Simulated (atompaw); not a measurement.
**PBE PAW (atompaw) dataset for tungsten (W), scalar-relativistic all-electron reference.**

Input for atompaw 4.2.0.5:

```
W 74
GGA-PBE scalarrelativistic loggrid 2001 logderivrange -8 5 326
6 6 5 4 0 0
6 1 0
5 2 4
0 0 0
c
c
c
c
v
v
c
c
c
v
v
c
c
v
c
2
2.45 1.95 2.30 1.65
n
n
y
0.1
n
custom rrkj gramschmidtortho sinc
bessel
1.30
2.45
1.65
2.45
2.45
1.70
PWSCFOUT
UPFDX 0.0125d0 UPFXMIN -7.d0 UPFZMESH 74.d0
END
```

Command:

```bash
atompaw < W.input > W.log
```

Resulting log (summary file):

```
Completed calculations for W (AE)

 Exchange-correlation type: GGA, Perdew-Burke-Ernzerhof

 Radial integration grid is logarithmic
 r0 =   9.2376146E-05 h =   6.8358348E-03   n =      2001 rmax =   8.0000000E+01

 Scalar relativistic calculation

 AEatom converged in  45 iterations
   nz     =  74.00
   delta  =       2.139774971030E-14

 All Electron Orbital energies:
  n  l      occupancy      energy
  1  0      2.0000000E+00 -5.1080332E+03
  2  0      2.0000000E+00 -8.8162503E+02
  3  0      2.0000000E+00 -2.0304446E+02
  4  0      2.0000000E+00 -4.1888081E+01
  5  0      2.0000000E+00 -5.8117821E+00
  6  0      2.0000000E+00 -4.1990118E-01
  2  1      6.0000000E+00 -7.7093738E+02
  3  1      6.0000000E+00 -1.7027152E+02
  4  1      6.0000000E+00 -3.1140205E+01
  5  1      6.0000000E+00 -3.1752986E+00
  6  1      0.0000000E+00 -1.0004376E-01
  3  2      1.0000000E+01 -1.3260473E+02
  4  2      1.0000000E+01 -1.7524289E+01
  5  2      4.0000000E+00 -3.2929849E-01
  4  3      1.4000000E+01 -2.4406542E+00

 Total energy
   Total                    :   -32285.02749805250642

 ---
 Completed calculations for W (SC)

 Exchange-correlation type: GGA, Perdew-Burke-Ernzerhof

 Radial integration grid is logarithmic
 r0 =   9.2376146E-05 h =   6.8358348E-03   n =      2001 rmax =   8.0000000E+01

 Scalar relativistic calculation

 SCatom converged in   4 iterations
   nz     =  74.00
   delta  =       1.807289567106E-14

 Valence Electron Orbital energies:
  n  l      occupancy      energy
   5  0      2.0000000E+00 -5.8117820E+00
   6  0      2.0000000E+00 -4.1990118E-01
   5  1      6.0000000E+00 -3.1752986E+00
   6  1      0.0000000E+00 -1.0004376E-01
   5  2      4.0000000E+00 -3.2929850E-01

 Total energy
   Total                    :   -32285.02749805777421
   Valence                  :     -759.40858007878705

 PAW parameters:
       lmax =            2
         rc =    2.4658841482871070
        irc =         1492
   rc_shape =    1.9544762204653581
    rc_vloc =    2.3029465825078974
    rc_core =    1.6587325362611547
   Vloc: truncated form - Vps(r)=A.sin(qr)/r for r<rc
   Projector type: RRKJ pseudization + Gram-Schmidt ortho.
   Sinc^2 compensation charge shape zeroed at   1.9545E+00

 Number of basis functions     6
 No.   n  nodes  l      Energy         Cp coeff         Occ
  1    5    4    0   -0.5811782E+01  0.1000000E+01  0.2000000E+01
  2    6    5    0   -0.4199012E+00  0.6727696E+00  0.2000000E+01
  3    5    3    1   -0.3175299E+01  0.1000000E+01  0.6000000E+01
  4    6    4    1   -0.1000438E+00  0.1008263E+01  0.0000000E+00
  5    5    2    2   -0.3292985E+00  0.1000000E+01  0.4000000E+01
  6  999    3    2    0.1000000E+00  0.2125296E+00  0.0000000E+00

 Eigenvalues of overlap operator (in the basis of projectors):
    1        1.32011073E-02
    2        2.47505363E-01
    3        4.67566497E-01
    4        2.81001116E+00
    5        1.09298392E+01
    6        2.70529319E+02

 Orbital leakage outside PAW augmentation regions
   orb  is_core?  %out_of_sphere
   1 0    T           0.00
   2 0    T           0.00
   3 0    T          -0.00
   4 0    T           0.00
   5 0    F           0.20
   6 0    F          71.82
   2 1    T           0.00
   3 1    T           0.00
   4 1    T           0.00
   5 1    F           1.37
   6 1    F          93.21
   3 2    T           0.00
   4 2    T           0.00
   5 2    F          27.15
   4 3    T           0.05

 Summary of PAW energies
   Total valence energy     :   -759.40858511474380
   Smooth energy            :     89.86364100506104
   One center               :   -849.27222611980483
   Smooth kinetic           :     45.99919386194807
   Vloc energy              :     49.40494782966105
   Smooth exch-corr         :    -21.39158471166839
   One-center xc            :   -623.97286864454452
```

The run took about 22 s on one core of a shared server CPU.
